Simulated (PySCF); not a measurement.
One of the candidates below gave these computed data.

All candidates are C5H8OS2Si.

| technique | computed result |
| --- | --- |
| 13C NMR | chemical shifts (computed TMS as zero) by class: 93.0 (1 C), 84.6 (1 C), 46.6 (1 C), 46.0 (1 C), 4.8 (1 C) ppm [GIAO PBE0/pcSseg-1] |
| 1H NMR | chemical shifts (computed TMS as zero) by class: 5.93 (1 H), 4.06 (1 H), 3.22 (1 H), 3.06 (1 H), 2.01 (1 H), 2.00 (3 H) ppm [GIAO PBE0/pcSseg-1] |
| Rotational structure | rotational constants A, B, C: 1.414, 0.704, 0.680 GHz [GFN2-xTB] |
| Dipole | 1.48 D [PBE0/pcSseg-1] |
| NMR, other nuclei | isotropic shieldings of nuclei other than C and H, by class: 286 (1 O), 329 (1 Si), 507 (1 S), 609 (1 S) ppm [GIAO PBE0/pcSseg-1] |

Electronic properties: PySCF, gas phase, density fitting. Levels stand in brackets. Geometry: GFN2-xTB, one conformer, isolated molecule. GFN2-xTB frequencies show an imaginary mode (28i cm⁻¹), so this geometry is no minimum at that level. NMR values are class means; diastereotopic atoms form classes of their own.

Question: Which candidate is it?
A. `O=C/C=C\[SiH]1SCCS1`
B. `CC#C[C@@H]1CS[Si@@H](O)S1`
C. `CSc1ccc(S[SiH3])o1`

Answer: B. It is `CC#C[C@@H]1CS[Si@@H](O)S1`. Numbering: `[CH3:1][C:2]#[C:3][C@@H:4]1[CH2:5][S:6][Si@@H:7]([OH:8])[S:9]1`. Its formula, C5H8OS2Si, gives 3 degrees of unsaturation: 1 ring and 2 π bonds in the structure found. 5 carbons fall into 5 classes; from least to most shielded: alkyne carbon [C2] (93.0 ppm), alkyne carbon [C3] (84.6 ppm), ring sp3 carbon bound to sulfur [C5] (46.6 ppm), ring sp3 carbon bound to sulfur [C4] (46.0 ppm), propargylic carbon [C1] (4.8 ppm). Hydrogen classes from least to most shielded: 1 H on an oxygen-bound silicon, Si7 (5.93 ppm), 1 H on an sp3 carbon bound to sulfur, C4 (4.06 ppm), 1 H on an sp3 carbon bound to sulfur, C5 (3.22 ppm), 1 H on an sp3 carbon bound to sulfur, C5 (3.06 ppm), 1 H on a silanol oxygen, O8 (2.01 ppm), 3 H on a propargylic carbon, C1 (2.00 ppm). The other shieldings belong to: 286 ppm, silanol oxygen [O8]; 329 ppm, oxygen-bound silicon [Si7]; 507 ppm, sulfur bonded to C and Si [S9]; 609 ppm, sulfur bonded to C and Si [S6]. The optimised geometry has point group C1 and is an asymmetric top.

The others, at the same levels:
- `CSc1ccc(S[SiH3])o1` fails: its computed 13C shifts are 152.6 (1 C), 148.8 (1 C), 116.0 (1 C), 112.4 (1 C), 17.9 (1 C) ppm, 1H shifts are 6.47 (1 H), 6.31 (1 H), 4.85 (3 H), 2.64 (3 H) ppm and rotational constant A is 1.641 GHz (against 1.414 GHz).
- `O=C/C=C\[SiH]1SCCS1` fails: it has 4 carbon classes against 5; its computed 13C shifts are 197.6 (1 C), 188.5 (1 C), 140.9 (1 C), 40.2 (2 C) ppm, 1H shifts are 9.37 (1 H), 8.26 (1 H), 7.05 (1 H), 6.20 (1 H), 2.86 (2 H), 2.80 (2 H) ppm and rotational constant A is 1.866 GHz (against 1.414 GHz).

Each candidate is one conformer, not necessarily the lowest. The conformers computed, where there is a choice (atom-mapped SMILES and torsion angles):
- `[CH3:1][S:2][c:3]1[cH:4][cH:5][c:6]([S:7][SiH3:8])[o:9]1`: C1–S2–C3–C4 180°, C5–C6–S7–Si8 180°

The conformers of `CC#C[C@@H]1CS[Si@@H](O)S1` and `O=C/C=C\[SiH]1SCCS1` aren't listed.

Time and hardware: 3 timed runs behind this (PBE0/pcSseg-1 NMR shielding; inputs of 17 atoms) needed 83 to 88 s of wall time each, on one thread of Arm Neoverse V1. The hosts were shared, so the times are rough.
